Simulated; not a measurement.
All-electron atom: the protactinium ion Pa2+ in [Rn] 5f2 6d1. Calculated with a radial shooting solver on a logarithmic mesh with Libxc functionals: scalar-relativistic Kohn-Sham, Slater X-alpha with alpha = 0.974, spin-polarised, spherical densities, finite nucleus; open shells are filled with parallel spins first (spin-orbit coupling, left out, can overturn this in heavy ions); Fermi nuclear charge, rms radius 5.6995 fm.

Radial electron density D(r) = 4 pi r^2 rho(r):

```
   r/bohr * D(r) (the largest magnitude, 177, reaches the edge; | marks zero)
 0.002973 |                      *
  0.00403 |                             *
 0.005461 |                                   *
 0.007401 |                                       *
  0.01011 |                                       *
   0.0137 |                                    *
  0.01857 |                                   *
  0.02537 |                                         *
  0.03439 |                                                   *
   0.0466 |                                                      *
  0.06316 |                                              *
  0.08629 |                                             *
   0.1169 |                                                    *
   0.1585 |                                          *
   0.2165 |                                *
   0.2934 |                                     *
   0.3977 |                          *
    0.539 |             *
   0.7363 |          *
   0.9979 |      *
    1.352 |   *
    1.848 | *
    2.504 |*
    3.394 *
    4.599 *
    6.283 *
```

D(r) has 4 maxima, at r = 0.00876, 0.0430, 0.120, 0.296 bohr, and minima at 0.0176, 0.0759, 0.211 bohr, inside which lie 1.85, 10.90, 30.17 electrons.

Run time: the calculation behind this took 0.31 s of wall time on one thread (processor not recorded).
